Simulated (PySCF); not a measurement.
# Nuclear repulsion and electron count by hand

System: CHNO, triplet, geometry from GFN2-xTB (a higher spin typed on purpose: for a closed-shell molecule this is an excited state). Level: DF-B3LYP/d-aug-cc-pVDZ (PySCF). Sums are taken with unrounded values, so a last digit can differ.

Coordinates (Å):

```
atom         x         y         z
----  --------  --------  --------
N1    -1.09818   0.24884   0.18205
C2     0.11446  -0.30354   0.21456
O3     1.09913   0.03244  -0.41901
H4    -1.79256  -0.18010   0.79036
```

**Question.** Work out the nuclear repulsion energy and the numbers of alpha and beta electrons.

**Answer.** In atomic units each pair adds Z_i Z_j / r_ij, with r in bohr (1 bohr = 0.529177 Å).
| pair | r (Å) | r (bohr) | Z_i Z_j | term (Eh) |
|---|---|---|---|---|
| N1-C2 | 1.3329 | 2.5189 | 42 | 16.6741 |
| N1-O3 | 2.2883 | 4.3243 | 56 | 12.9502 |
| N1-H4 | 1.0179 | 1.9236 | 7 | 3.6390 |
| C2-O3 | 1.2181 | 2.3019 | 48 | 20.8519 |
| C2-H4 | 1.9959 | 3.7717 | 6 | 1.5908 |
| O3-H4 | 3.1416 | 5.9368 | 8 | 1.3475 |
The sum is 57.0536 Eh; PySCF gives 57.0536 Eh. The atomic numbers add up to 22, so at charge +0 there are 22 electrons; multiplicity 3 means 2 unpaired, so 12 alpha and 10 beta.
